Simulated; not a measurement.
Frontier orbitals of `O[AsH]CS`.

Total charge 0; spin multiplicity 1. Correlated methods include outer-core shells of As, which these sets cover unevenly. Scalar relativity is left out up to krypton. The geometry is a stationary point of PBE0-D4/def2-TZVP. It is one conformer, not always the lowest. Basis def2-TZVPP, the Gaussian-basis code of the program.

Orbital energies of one run (eV). Highest occupied ones, from the top: -6.30, -6.93, -8.13, -9.06, -10.15, -10.66, -11.02, -12.09, -12.79, -15.93, -17.99, -21.49, -27.25, -43.94. Empty: -0.70, -0.13, 0.86, 1.12, 1.71, 2.30.

Question: Which functional gave them?
A. r2SCANh
B. B97M-V
C. PBE
D. PBE0

Answer: A. HOMO energies: r2SCANh -6.30, PBE -5.61, B97M-V -5.95, PBE0 -6.81 eV.

Wall times of runs on this molecule (9 atoms): PBE0-D4/def2-TZVPP single point, 3.4 s; PBE0-D4/def2-TZVP vibrational analysis, 2.4 min. They ran on 4 threads (processor not recorded). The program was a development build.
